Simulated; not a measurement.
Consider the redistribution: `BB(C)C` + `B[SiH2]OC[SiH3]` → `CB(C)C[SiH3]` + `BO[SiH2]B`.

Program: an electronic-structure code. Geometries: PBE0-D4/def2-TZVP. ΔE: electronic, gas phase. CCSD(T)/CBS is the MP2 limit (def2-TZVPP, def2-QZVPP) plus CCSD(T) − MP2 in def2-TZVPP, frozen cores. Functionals use def2-TZVPP. B3LYP here is the variant with VWN-RPA as its local correlation; programs differ in this. Each species was taken in one conformer, which may not be the lowest.

(1) Is it downhill or uphill in electronic energy at CCSD(T)/CBS, and by how much? (An estimate is asked.)

(2) What do these levels give: PBE-D4, B3LYP-D4, ωB97X-V, ωB97M-V, PBE, PBE0, B3LYP, MP2/def2-TZVPP, CCSD/def2-TZVPP, CCSD(T)/def2-TZVPP, MP2/CBS(def2), CCSD/CBS(def2)? (Best estimate.)

Largest T1 diagnostic among the species: 0.013.

Results:

(1) The calculation gave: Downhill: ΔE = -289.6 kJ/mol.

(2) The program gave: PBE-D4 -274.1, B3LYP-D4 -280.9, ωB97X-V -279.1, ωB97M-V -288.6, PBE -271.9, PBE0 -279.1, B3LYP -277.5, MP2/def2-TZVPP -302.3, CCSD/def2-TZVPP -288.0, CCSD(T)/def2-TZVPP -289.5, MP2/CBS(def2) -302.4, CCSD/CBS(def2) -288.1 kJ/mol.

The D4 term adds −3.4 kJ/mol with B3LYP and −1.9 kJ/mol with PBE0; it sums over pairs of atoms, weighted by their polarisabilities, and B3LYP, whose exchange is more repulsive, gets the larger term. In def2-TZVPP, CCSD(T) changes the Hartree–Fock value by −6.5 kJ/mol (the triples alone add −1.5 kJ/mol) and MP2 changes it by −19.3 kJ/mol. From PBE to PBE0 (25 % exact exchange), in def2-TZVPP and without D4, ΔE moves by −7.2 kJ/mol.

Wall-clock times of runs on species here (10 to 16 atoms): PBE-D4/def2-TZVPP single point (4 runs), 2.6 to 3.7 s each; wB97X-V/def2-TZVPP single point (4 runs), 8.5 to 11 s each; MP2/def2-QZVPP single point (4 runs), 22 to 42 s each; CCSD(T)/def2-TZVPP single point (4 runs), 84 s to 19 min each. They ran on 2 to 4 threads of Arm Neoverse V1 or Arm Neoverse V2. The hosts were shared, so the times are rough. The program was a development build.
